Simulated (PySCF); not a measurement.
## Potential energy of RaO along the bond

Set-up: basis Ra cc-pVTZ-X2C, O cc-pVTZ-DK; spin-free X2C with a Gaussian nucleus; PySCF 2.14. Energies in eV from Ra + O in their ground configurations at the same level. State: ¹Σ⁺ (singlet), closed shell.

All columns are PBE0. A positive dipole means Ra(−)O(+).

| R (Å) | E (eV) | μ (D) | Mulliken charge on Ra (basis-dependent) | HOMO (eV) | LUMO (eV) | Mayer bond order | ⟨S²⟩ |
| --- | --- | --- | --- | --- | --- | --- | --- |
| 1.763 | -2.931 | -5.48 | 0.46 | -4.58 | -1.20 | 2.20 | 0.00 |
| 1.845 | -3.719 | -6.30 | 0.52 | -4.56 | -1.29 | 2.17 | 0.00 |
| 1.927 | -4.155 | -7.08 | 0.58 | -4.52 | -1.39 | 2.14 | 0.00 |
| 1.988 | -4.311 | -7.62 | 0.61 | -4.47 | -1.47 | 2.13 | 0.00 |
| 2.050 | -4.354 | -8.13 | 0.64 | -4.42 | -1.55 | 2.11 | 0.00 |
| 2.111 | -4.311 | -8.59 | 0.66 | -4.38 | -1.63 | 2.10 | 0.00 |
| 2.193 | -4.153 | -9.13 | 0.68 | -4.32 | -1.73 | 2.09 | 0.00 |
| 2.296 | -3.843 | -9.69 | 0.69 | -4.27 | -1.86 | 2.08 | 0.00 |
| 2.419 | -3.376 | -10.20 | 0.69 | -4.14 | -2.00 | 2.07 | 0.00 |
| 2.583 | -2.689 | -10.63 | 0.68 | -4.03 | -2.18 | 2.06 | 0.00 |

A fit through these points gives, at Re = 2.048 Å, μ = -8.11 D and dμ/dR = -7.89 D/Å; the reduced mass is 14.94 u.

Problem. How strong is the fundamental in the double-harmonic approximation, I = 42.26·(dμ/dR)²/μred km/mol?

Solution. I = 42.26·(-7.89)²/14.94 = 176 km/mol at PBE0.

Spin–orbit coupling is left out, which matters for elements this heavy, above all for dissociation energies.
